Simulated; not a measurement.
A set of 12 reactions (ligand exchange), with CCSD(T)/CBS values in kJ/mol:

```json
{"reaction": "`[SiH3]N[SiH2][SeH]` + `[OH][Ga]([OH])[SH]` → `[OH][Ga]([SH])[O][SiH3]` + `N[SiH2][SeH]`", "ΔE": "-45.2"}
{"reaction": "`[PH2][GeH2][SH]` + `N[SiH3]` → `[SiH3]NP` + `[SH][GeH3]`", "ΔE": "46.5"}
{"reaction": "`O[SiH2]BO[SiH3]` + `[NH2][AlH2]` → `O[SiH2][NH][AlH2]` + `BO[SiH3]`", "ΔE": "-104.7"}
{"reaction": "`O[SiH2]/C=C\\[SiH2]O` + H₂Te → `O[SiH2][TeH]` + `C=C[SiH2]O`", "ΔE": "-57.1"}
{"reaction": "`Cl[SiH2][SiH]1CC1` + `NCF` → `FCN[SiH2]Cl` + `C1C[SiH2]1`", "ΔE": "-44.2"}
{"reaction": "`C[O][GeH]([F])[Cl]` + NH₃ → `C[O][GeH]([NH2])[Cl]` + H–F", "ΔE": "43.9"}
{"reaction": "`[SiH3]C1=CN1[SiH3]` + `[CH3][AlH][SiH2]S` → `[CH3][AlH][SiH2]S[SiH3]` + `[SiH3]C1=CN1`", "ΔE": "-55.8"}
{"reaction": "`[SiH3][GaH][Cl]` + `O=C[TeH]` → `O=C[Te][SiH3]` + `[Cl][GaH2]`", "ΔE": "-38.4"}
{"reaction": "`O[Si@H](F)C[Si@H](O)F` + `O[SiH2]F` → `O[SiH](F)O[SiH2]F` + `C[SiH](O)F`", "ΔE": "-108.0"}
{"reaction": "`C/C=[C](\\N)[AlH2]` + `BBO` → `BB[O][AlH2]` + `C/C=C/N`", "ΔE": "-127.5"}
{"reaction": "`CO[SiH2]S[SiH2]F` + `[AlH2][SH]` → `F[SiH2][S][AlH2]` + `CO[SiH2]S`", "ΔE": "1.0"}
{"reaction": "`CO[Si](O)([SiH3])Cl` + `COCS` → `COCS[SiH3]` + `CO[SiH](O)Cl`", "ΔE": "-62.7"}
```

Isolated molecules relaxed with PBE0-D4/def2-TZVP; ΔE leaves out vibrations. CCSD(T)/CBS is the MP2 limit (def2-TZVPP, def2-QZVPP) plus CCSD(T) − MP2 in def2-TZVPP, frozen cores. This one scheme is used for every species. Double bonds are as drawn, so ΔE can hold a change between cis and trans. DFT in def2-TZVPP. B3LYP here is the variant with VWN-RPA as its local correlation; programs differ in this. def2 core potentials past Kr. For Ga, Ge, Se, Te outer-core shells are correlated without core-valence functions, which leaves a few kJ/mol of doubt a bond. Scalar relativity is left out up to krypton. Each species was taken in one conformer, which may not be the lowest. Close contacts that the SMILES don't draw, and that count in the energies: H···Al 1.98 Å in `[CH3][AlH][SiH2]S[SiH3]`.

(1) Give the mean, mean absolute and largest difference (level minus CCSD(T)/CBS, kJ/mol) for: PBE-D4, PBE0-D4, ωB97X-V, B2PLYP, PBE, r2SCAN, B3LYP, SCS-MP2/def2-TZVPP, CCSD/def2-TZVPP, CCSD(T)/def2-TZVPP, MP2/def2-QZVPP, SCS-MP2/def2-QZVPP, MP2/CBS(def2), CCSD/CBS(def2). (Best estimate.)

The largest T1 diagnostic in the set is 0.016, for `O=C[TeH]` (customary mark 0.02).

CCSD(T)/CBS is a level of theory with its own doubt, and the functionals carry their triple-zeta basis error, so these figures describe this set and don't rank the functionals.

Results:

(1) Computed: 
| level | mean | mean absolute | largest |
| --- | --- | --- | --- |
| PBE-D4 | 8.6 | 10.2 | 19.2 |
| PBE0-D4 | 4.8 | 6.6 | 13.1 |
| ωB97X-V | 2.1 | 3.2 | 9.8 |
| B2PLYP | 0.3 | 4.3 | 12.7 |
| PBE | 7.8 | 9.3 | 20.5 |
| r2SCAN | 2.5 | 3.7 | 13.1 |
| B3LYP | 2.0 | 7.0 | 17.9 |
| SCS-MP2/def2-TZVPP | -2.3 | 4.8 | 7.9 |
| CCSD/def2-TZVPP | 0.3 | 3.6 | 6.4 |
| CCSD(T)/def2-TZVPP | 1.5 | 1.8 | 8.0 |
| MP2/def2-QZVPP | -3.1 | 3.4 | -9.9 |
| SCS-MP2/def2-QZVPP | -3.4 | 5.3 | -8.3 |
| MP2/CBS(def2) | -3.5 | 4.1 | -11.5 |
| CCSD/CBS(def2) | -1.3 | 2.4 | -5.0 |

Wall-clock times of runs on species here (2 to 14 atoms): PBE-D4/def2-TZVPP single point (48 runs), 0.2 to 17 s each on 2 to 4 threads, plus one NVIDIA H100 GPU for 4 of the runs; PBE0-D4/def2-TZVPP single point (48 runs), 0.15 to 51 s each on 2 to 4 threads, plus one NVIDIA H100 GPU for 4 of the runs; MP2/def2-QZVPP single point (37 runs), 3.5 to 40 s each on 2 to 4 threads, plus one NVIDIA H100 GPU for 6 of the runs; CCSD(T)/def2-QZVPP single point (11 runs), 0.75 to 77 s each on 2 to 4 threads, plus one NVIDIA H100 GPU for 4 of the runs; CCSD(T)/def2-TZVPP single point (48 runs), 0.25 s to 14 min each on 2 to 4 threads, plus one NVIDIA H100 GPU for 10 of the runs; PBE0-D4/def2-TZVP vibrational analysis (33 runs), 1.2 s to 4 min each on 2 to 4 threads, plus one NVIDIA H100 GPU for one of the runs. They ran on various AMD EPYC, Arm Neoverse and Intel Xeon processors (where recorded). Some hosts and some GPUs were shared, so the times are rough. The program was a development build.
